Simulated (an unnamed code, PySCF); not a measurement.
CH$_{10}$O$_{2}$Si$_{3}$ (SMILES C[SiH2]O[SiH2]O[SiH3]), singlet, at the geometry of the source list. Base run: CASSCF(4,4)/STO-3G (PySCF).

Input for PySCF:
```python
from pyscf import gto, scf, mcscf
import numpy

mol = gto.Mole()
mol.atom = '''
    Si    3.51910000    0.03300000    0.35140000
    O     2.03030000    0.04530000   -0.27700000
    Si    0.69200000    0.15550000   -1.16860000
    O    -0.51400000   -0.51310000   -0.33820000
    Si   -1.94480000   -0.91870000    0.31220000
    C    -2.98780000    0.64670000    0.55460000
    H     4.01620000    1.40820000    0.30930000
    H     3.38120000   -0.46230000    1.71810000
    H     4.33810000   -0.85010000   -0.47840000
    H     0.88010000   -0.63520000   -2.37750000
    H     0.40990000    1.57320000   -1.35800000
    H    -2.57640000   -1.83240000   -0.64290000
    H    -1.63180000   -1.57220000    1.58300000
    H    -2.56120000    1.29530000    1.31550000
    H    -4.00020000    0.40470000    0.86200000
    H    -3.05070000    1.22190000   -0.36540000
'''
mol.basis = 'sto-3g'
mol.verbose = 4
mol.build()

mf = scf.RHF(mol)
mf.kernel()
mc = mcscf.CASSCF(mf, 4, 4)
mc.fix_spin_(ss=0.0)
mc.kernel()
occ = numpy.linalg.eigvalsh(mc.fcisolver.make_rdm1(mc.ci, mc.ncas, mc.nelecas))[::-1]
ss = mc.fcisolver.spin_square(mc.ci, mc.ncas, mc.nelecas)[0]
print('natural occupations', occ.round(4), ' <S^2>', round(ss, 4))
```

Programs used: unnamed code, PySCF; a row that names a program was run with it.

The base run was repeated with changes; each row names its change, and settings that it needs were set with it.

```tsv
change	ΔE vs base (kcal/mol)	natural occupations	<S^2> of the state	outcome
base	0.000	1.99 1.98 0.02 0.01	0.00	converged
orbitals = fixed (CASCI)	14.99	2.00 2.00 0.00 0.00	0.00	converged
active space = 6 electrons, 8 orbitals	-10.75	1.99 1.98 1.98 0.02 0.02 0.01 0.00 0.00	0.00	converged
conv_tol = 1e-5	0.000	1.99 1.98 0.02 0.01	0.00	converged
state_average = 2 states	14.49	-	-	converged
active space = 8 electrons, 9 orbitals	-	-	-	not converged
orbitals = fixed (CASCI); correction = SC-NEVPT2	-134.6	2.00 2.00 0.00 0.00	0.00	converged
active space = 6 electrons, 5 orbitals	…	…	0.00	converged
active space = 4 electrons, 6 orbitals	…	…	0.00	converged
code = unnamed; correction = SC-NEVPT2, all electrons	-140.7	-	-	converged
solver = newton	…	…	0.00	converged
```

Problem. What belongs in the gaps?

Solution. 
- active space = 6 electrons, 5 orbitals, ΔE vs base (kcal/mol): 0.79
- active space = 6 electrons, 5 orbitals, natural occupations: 2.00 1.99 1.99 0.01 0.01
- active space = 4 electrons, 6 orbitals, ΔE vs base (kcal/mol): -1.07
- active space = 4 electrons, 6 orbitals, natural occupations: 1.99 1.98 0.02 0.01 0.00 0.00
- solver = newton, ΔE vs base (kcal/mol): 2.68
- solver = newton, natural occupations: 1.99 1.99 0.01 0.01

Active orbitals are taken around the Fermi level unless the row says otherwise; CASSCF can end in different local minima, and two programs can end on different orbitals. The 6-electron, 5-orbital run and the Newton run both ended on higher local solutions: the first space contains the base one and the second run only changes the solver, so at their lowest minima neither would lie above the base run. State-averaged rows give the lowest state.
